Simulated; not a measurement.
Results of a calculation; reference values are marked as such.
Question: Ionisation of No+, [Rn] 5f14 7s1, to No2+, [Rn] 5f14, under several functionals. Scalar-relativistic Kohn-Sham, spin-polarised, spherical densities, finite nucleus; open shells are filled with parallel spins first (spin-orbit coupling, left out, can overturn this in heavy ions); a radial shooting solver on a logarithmic mesh with Libxc functionals. Known Delta-SCF values: revPBE 12.946 eV; PBE 13.087 eV; exchange-only B88 12.611 eV. What does OLYP give, and what is its highest occupied eigenvalue?

Answer: 12.784 eV by Delta-SCF; the 7s eigenvalue is -9.725 eV. NIST: 12.93 eV (theoretical).

Time and hardware: 18 timed runs behind this took 0.36 to 0.52 s of wall time each (median 0.38 s), on one thread (processor not recorded).
